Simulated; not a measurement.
Program: an electronic-structure code. Geometries: PBE0-D4/def2-TZVP. ΔE: electronic, gas phase. CBS: MP2 limit from def2 TZ/QZ plus the TZ coupled-cluster correction, frozen cores. This one scheme is used for every species. Functionals use def2-TZVPP. B3LYP here is the variant with VWN-RPA as its local correlation; programs differ in this. Each species was taken in one conformer, which may not be the lowest. Close contacts that the SMILES don't draw, and that count in the energies: Cl···B 2.13 Å in `BC(Cl)CC`.

Reaction (ligand exchange at a B–C bond): `BC(Cl)CC` + `BNC` → `BN(B)C` + `CCCCl`

```csv
level,ΔE (kcal/mol)
ωB97X-V,-20.5
B2PLYP,-20.6
B3LYP,-20.4
HF/def2-QZVPP,-26.8
```

Q: What does CCSD(T)/CBS give? (Estimate.)

A: The calculation gave: -20.3 kcal/mol. The listed levels differ from it by -0.2, -0.3, -0.1, -6.5 kcal/mol.

Largest T1 diagnostic among the species: 0.012.

In def2-TZVPP, CCSD(T) changes the Hartree–Fock value by +6.6 kcal/mol (the triples alone add +1.2 kcal/mol) and MP2 changes it by +6.6 kcal/mol. From PBE to PBE0 (25 % exact exchange), in def2-TZVPP and without D4, ΔE moves by −1.9 kcal/mol.

CCSD(T)/CBS has its own doubt, a few kJ/mol and more with outer-core shells, so smaller differences from it don't rank the levels.

Wall times of runs on species here (9 to 13 atoms): PBE0-D4/def2-TZVPP single point (4 runs), 0.85 to 4.2 s each on 2 to 4 threads; CCSD(T)/def2-TZVPP single point (4 runs), 5.5 s to 7.6 min each on 2 to 4 threads, plus one NVIDIA H100 GPU for one of the runs. They ran on various AMD EPYC and Arm Neoverse processors. The hosts and some GPUs were shared with other jobs. The program was a development build.
